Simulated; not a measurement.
`FC(F)(F)/C=C/c1ccc(/C=C/c2ccc(/C=C/c3ccc(/C=C/c4ccc(C(F)(F)F)cc4)cc3)cc2)cc1`. The state is a triplet with charge 0. Geometry PBE-D4/def2-SVP, that of the neutral singlet; atoms count from 1.

```xyz
64

F    -3.819   13.560    4.633
C    -2.960   12.825    5.388
F    -1.795   13.512    5.462
F    -3.486   12.781    6.641
C    -2.792   11.449    4.827
C    -1.596   10.955    4.432
C    -1.327    9.631    3.875
C    -0.001    9.290    3.521
C     0.306    8.037    2.988
C    -0.698    7.058    2.778
C    -0.325    5.765    2.220
C    -1.164    4.730    1.925
C    -0.797    3.433    1.373
C     0.539    3.047    1.090
C     0.827    1.790    0.566
C    -0.194    0.840    0.292
C     0.173   -0.461   -0.250
C    -0.674   -1.482   -0.573
C    -0.309   -2.787   -1.107
C    -1.329   -3.730   -1.387
C    -1.032   -4.994   -1.895
C     0.304   -5.391   -2.152
C     0.561   -6.726   -2.678
C     1.774   -7.268   -2.986
C     2.024   -8.608   -3.509
C     0.998   -9.555   -3.757
C     1.292  -10.824   -4.258
C     2.625  -11.190   -4.527
C     2.934  -12.540   -5.124
F     2.039  -13.480   -4.733
F     2.899  -12.504   -6.482
F     4.168  -12.976   -4.773
C     3.659  -10.270   -4.285
C     3.358   -9.000   -3.784
C     1.328   -4.445   -1.873
C     1.031   -3.185   -1.367
C    -1.530    1.227    0.574
C    -1.818    2.484    1.098
C    -2.030    7.405    3.135
C    -2.334    8.654    3.667
H    -3.729   10.875    4.763
H    -0.718   11.614    4.538
H     0.801   10.030    3.673
H     1.347    7.797    2.722
H     0.754    5.643    2.022
H    -2.244    4.859    2.109
H     1.366    3.745    1.288
H     1.874    1.516    0.359
H     1.257   -0.606   -0.402
H    -1.757   -1.336   -0.421
H    -2.378   -3.452   -1.197
H    -1.848   -5.705   -2.101
H    -0.344   -7.338   -2.832
H     2.680   -6.657   -2.836
H    -0.051   -9.296   -3.550
H     0.484  -11.548   -4.436
H     4.701  -10.556   -4.484
H     4.174   -8.285   -3.594
H     2.380   -4.709   -2.056
H     1.857   -2.487   -1.164
H    -2.356    0.527    0.380
H    -2.864    2.756    1.309
H    -2.841    6.676    2.994
H    -3.378    8.880    3.931
```

Single mean-field runs in def2-SVP are fitted with def2-universal-jkfit. At PBE0-D4/def2-SVP a singlet of charge 0 lies 1.91 eV below the triplet at the same geometry.

Problem. Estimate the Mulliken populations of the heavy atoms from the PBE0/def2-SVP orbitals of the program.

Solution. 
```json
{"atom": "F1", "charge (e)": "-0.20", "spin (α − β)": "0.00"}
{"atom": "C2", "charge (e)": "0.60", "spin (α − β)": "0.00"}
{"atom": "F3", "charge (e)": "-0.19", "spin (α − β)": "0.00"}
{"atom": "F4", "charge (e)": "-0.20", "spin (α − β)": "0.00"}
{"atom": "C5", "charge (e)": "-0.18", "spin (α − β)": "0.12"}
{"atom": "C6", "charge (e)": "0.02", "spin (α − β)": "-0.07"}
{"atom": "C7", "charge (e)": "0.00", "spin (α − β)": "0.15"}
{"atom": "C8", "charge (e)": "-0.02", "spin (α − β)": "-0.08"}
{"atom": "C9", "charge (e)": "-0.04", "spin (α − β)": "0.12"}
{"atom": "C10", "charge (e)": "0.02", "spin (α − β)": "-0.10"}
{"atom": "C11", "charge (e)": "-0.01", "spin (α − β)": "0.33"}
{"atom": "C12", "charge (e)": "-0.01", "spin (α − β)": "-0.12"}
{"atom": "C13", "charge (e)": "0.02", "spin (α − β)": "0.30"}
{"atom": "C14", "charge (e)": "-0.02", "spin (α − β)": "-0.03"}
{"atom": "C15", "charge (e)": "-0.03", "spin (α − β)": "0.10"}
{"atom": "C16", "charge (e)": "0.02", "spin (α − β)": "0.09"}
{"atom": "C17", "charge (e)": "-0.01", "spin (α − β)": "0.23"}
{"atom": "C18", "charge (e)": "-0.01", "spin (α − β)": "0.36"}
{"atom": "C19", "charge (e)": "0.02", "spin (α − β)": "-0.03"}
{"atom": "C20", "charge (e)": "-0.03", "spin (α − β)": "0.18"}
{"atom": "C21", "charge (e)": "-0.03", "spin (α − β)": "-0.10"}
{"atom": "C22", "charge (e)": "0.02", "spin (α − β)": "0.28"}
{"atom": "C23", "charge (e)": "-0.01", "spin (α − β)": "-0.15"}
{"atom": "C24", "charge (e)": "-0.01", "spin (α − β)": "0.27"}
{"atom": "C25", "charge (e)": "0.03", "spin (α − β)": "-0.08"}
{"atom": "C26", "charge (e)": "-0.03", "spin (α − β)": "0.09"}
{"atom": "C27", "charge (e)": "0.01", "spin (α − β)": "-0.06"}
{"atom": "C28", "charge (e)": "-0.19", "spin (α − β)": "0.10"}
{"atom": "C29", "charge (e)": "0.63", "spin (α − β)": "0.00"}
{"atom": "F30", "charge (e)": "-0.19", "spin (α − β)": "0.00"}
{"atom": "F31", "charge (e)": "-0.19", "spin (α − β)": "0.00"}
{"atom": "F32", "charge (e)": "-0.19", "spin (α − β)": "0.00"}
{"atom": "C33", "charge (e)": "0.01", "spin (α − β)": "-0.05"}
{"atom": "C34", "charge (e)": "-0.05", "spin (α − β)": "0.08"}
{"atom": "C35", "charge (e)": "-0.02", "spin (α − β)": "-0.12"}
{"atom": "C36", "charge (e)": "-0.02", "spin (α − β)": "0.17"}
{"atom": "C37", "charge (e)": "-0.02", "spin (α − β)": "0.18"}
{"atom": "C38", "charge (e)": "-0.03", "spin (α − β)": "-0.10"}
{"atom": "C39", "charge (e)": "-0.02", "spin (α − β)": "0.12"}
{"atom": "C40", "charge (e)": "-0.01", "spin (α − β)": "-0.08"}
```
Mulliken values depend strongly on the basis.

Problem. Where does the spin sit?

Solution. Summed by element: F 0.01, C 2.07, H -0.08, of 2 unpaired in all. Largest on single atoms: C18 0.36, C11 0.33, C13 0.30.

Problem. And the Mayer bond orders between heavy atoms (over 0.3, the first 40 of 43)?

Solution. F1–C2 1.09 (1.36 Å); C2–F3 1.10 (1.35 Å); C2–F4 1.09 (1.36 Å); C2–C5 1.02 (1.49 Å); C5–C6 1.78 (1.35 Å); C6–C7 1.11 (1.46 Å); C7–C8 1.32 (1.41 Å); C7–C40 1.30 (1.42 Å); C8–C9 1.42 (1.40 Å); C9–C10 1.30 (1.42 Å); C10–C11 1.17 (1.46 Å); C10–C39 1.28 (1.42 Å); C11–C12 1.49 (1.36 Å); C12–C13 1.24 (1.46 Å); C13–C14 1.19 (1.42 Å); C13–C38 1.21 (1.42 Å); C14–C15 1.56 (1.39 Å); C15–C16 1.18 (1.42 Å); C16–C17 1.35 (1.46 Å); C16–C37 1.17 (1.42 Å); C17–C18 1.26 (1.37 Å); C18–C19 1.30 (1.46 Å); C19–C20 1.22 (1.42 Å); C19–C36 1.20 (1.42 Å); C20–C21 1.49 (1.39 Å); C21–C22 1.25 (1.42 Å); C22–C23 1.18 (1.46 Å); C22–C35 1.24 (1.42 Å); C23–C24 1.59 (1.36 Å); C24–C25 1.13 (1.46 Å); C25–C26 1.32 (1.42 Å); C25–C34 1.32 (1.42 Å); C26–C27 1.44 (1.39 Å); C27–C28 1.36 (1.41 Å); C28–C29 0.97 (1.51 Å); C28–C33 1.38 (1.41 Å); C29–F30 1.10 (1.36 Å); C29–F31 1.13 (1.36 Å); C29–F32 1.10 (1.36 Å); C33–C34 1.41 (1.40 Å).
